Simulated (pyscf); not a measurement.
# [O–SiH=O]•, doublet

Gas-phase minimum from PySCF at ωB97X-D3(BJ)/def2-SVP, one conformer. [O–SiH=O]• lies 34.8 kcal/mol over its isomer [O=Si–OH]• (electronic energy, ωB97M-D3(BJ)/def2-TZVP). 

```
Si
O 1 1.5229
O 1 1.6615 2 126.00
H 1 1.4795 2 130.69 3 179.98
```
Charge 0, spin multiplicity 2.

Properties at ωB97X-D3(BJ)/def2-SVP:

- Harmonic wavenumbers, unscaled: 258, 572, 772, 869, 1267, 2323 cm⁻¹
- Zero-point energy: 8.7 kcal/mol
- Rotational symmetry number: 1
- Entropy of this conformer at 298 K and 1 atm, rigid rotor and harmonic oscillator, modes under 100 cm⁻¹ raised to 100: 270.5 J/(mol K)
- Dipole moment: 3.03 D
- Spin expectation value S2: 0.754

Single-point totals, which compare only within one level (frozen core for MP2 and CC):

```
level                   total energy (hartree)
----------------------  ----------------------
ωB97X-D3(BJ)/def2-TZVP              -440.60835
PBE/def2-TZVP                       -440.28089
r²SCAN/def2-TZVP                    -440.48386
B3LYP-D3(BJ)/def2-TZVP              -440.60363
PBE0-D3(BJ)/def2-TZVP               -440.29372
M06-2X/def2-TZVP                    -440.49534
ωB97M-D3(BJ)/def2-TZVP              -440.65049
UHF/def2-TZVPP                      -439.30457
MP2/def2-TZVPP                      -439.83915
CCSD/def2-TZVPP                     -439.85418
CCSD(T)/def2-TZVPP                  -439.87677
```

The CCSD(T) − MP2 part came from the unnamed code, without density fitting, on the same reference.
